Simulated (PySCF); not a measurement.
Calculation: PBE-D3(BJ)/def2-TZVP // B3LYP-D3(BJ)/def2-SVP run with PySCF 2.14.0. Isolated molecules, 0 K electronic values unless said otherwise. One relaxed conformer stands for a flexible species; it need not be the lowest. Excitations are Tamm–Dancoff values on a coarser integration grid. The basis has no diffuse functions, so Rydberg states are missing or too high.

Reference species (SMILES): `C[N](C)[In]([SiH3])[SiH3]` (C–N–In–Si torsion 1°) (neutral, multiplicity 1).

```
Item                   Value
-------------------  -------
S1 excitation (TDA)  3.38 eV
T1 excitation (TDA)  2.17 eV
```

Changed species: `C[N](C)[In]([N](C)C)[N](C)C` (3 of 3 SiH3 replaced by N(CH3)2; the reference has 1 of 3 SiH3 replaced by N(CH3)2).

Give the shifts of the S1 excitation (TDA) and T1 excitation (TDA).

the S1 excitation (TDA) drops by 0.49 eV, to 2.89 eV; the T1 excitation (TDA) goes up by 0.29 eV, to 2.46 eV.
